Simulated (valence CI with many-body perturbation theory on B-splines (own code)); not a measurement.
Hs84+: E2, M1 decay

Level of theory: relativistic CI+MBPT: six valence electrons over a frozen Dirac-Fock core [Ar], radial functions for each j: 7 s, 7 p, 8 d, 6 f, 4 g, 1 h, with the one-electron correlation potential Σ1, the two-electron term Σ2, the three-electron term Σ3, Breit, model QED; selected CI, second order for the rest, scaled by the run's own slope (own B-spline code, finite nucleus).

No measured spectrum was set against this ion. As an estimate, large intervals hold to a few tenths of a per cent, small ones and those within an open d or f shell to about a per cent. Among the levels kept, up to 420 cm⁻¹ of a level comes from second order outside the variational space, and about a tenth of that is noise between levels of different J, which matters for small intervals. The list stops below the first excitations out of the core. Only levels of the ground parity were solved; by the run's estimate the other parity begins above the list, which can be wrong where configurations are misplaced.

Lines 1 to 12 of 12 in falling wavelength, among levels below 3515.9 × 10³ cm⁻¹, chosen from the decays that carry over 1 % of a level's rate. Wavelengths and rates use the calculated energies. Electric multipoles are in the length gauge with retardation, E1 and E2 with the static RPA response of the core. M1 uses the relativistic operator with retardation. S is in atomic units (e²a₀⁴ for E2 and M2, e²a₀⁶ for E3), for M1 in squared Bohr magnetons. Weak lines are less certain than strong ones. Lines between different terms over intervals too small for the method are left out, as are lines whose strength nearly cancels. The highest levels of a list are the least certain.

Levels are named by their leading jj configuration (3d3/2^4 stands for four electrons in 3d with j = 3/2), which in mixed levels can hold well under half, so a name can repeat and another be missing. Letters in brackets count levels of one name in rising energy.

| λ vac (nm) | Upper | Lower | Type | A (s⁻¹) | S (a.u.) |
| --- | --- | --- | --- | --- | --- |
| 82.27 | (3d3/2^4 3d5/2^2) J=2 | (3d3/2^4 3d5/2^2) J=4 | E2 | 1.15e-01 | 1.94e-04 |
| 34.96 | (3d3/2^4 3d5/2^2) J=0 | (3d3/2^4 3d5/2^2) J=2 | E2 | 3.28e+01 | 1.53e-04 |
| 3.392 | (3d3/2^3 3d5/2^3) J=1 | (3d3/2^4 3d5/2^2) J=0 | M1 | 1.41e+08 | 6.13e-01 |
| 3.166 | (3d3/2^3 3d5/2^3) J=3 [a] | (3d3/2^4 3d5/2^2) J=2 | M1 | 2.25e+08 | 1.85e+00 |
| 3.092 | (3d3/2^3 3d5/2^3) J=1 | (3d3/2^4 3d5/2^2) J=2 | M1 | 8.43e+08 | 2.77e+00 |
| 3.058 | (3d3/2^3 3d5/2^3) J=4 | (3d3/2^4 3d5/2^2) J=4 | M1 | 7.15e+08 | 6.83e+00 |
| 3.048 | (3d3/2^3 3d5/2^3) J=3 [a] | (3d3/2^4 3d5/2^2) J=4 | M1 | 6.17e+08 | 4.54e+00 |
| 2.996 | (3d3/2^3 3d5/2^3) J=6 | (3d3/2^4 3d5/2^2) J=4 | E2 | 6.05e+04 | 1.69e-05 |
| 2.982 | (3d3/2^3 3d5/2^3) J=5 | (3d3/2^4 3d5/2^2) J=4 | M1 | 1.50e+08 | 1.62e+00 |
| 2.982 | (3d3/2^3 3d5/2^3) J=2 | (3d3/2^4 3d5/2^2) J=2 | M1 | 4.31e+08 | 2.12e+00 |
| 2.969 | (3d3/2^3 3d5/2^3) J=3 [b] | (3d3/2^4 3d5/2^2) J=2 | M1 | 6.97e+07 | 4.74e-01 |
| 2.865 | (3d3/2^3 3d5/2^3) J=3 [b] | (3d3/2^4 3d5/2^2) J=4 | M1 | 1.50e+08 | 9.17e-01 |

Run time: the run behind this took 4.3 min of wall time on one thread of Intel Xeon at 2.3 GHz. The host was shared, so the time is rough.
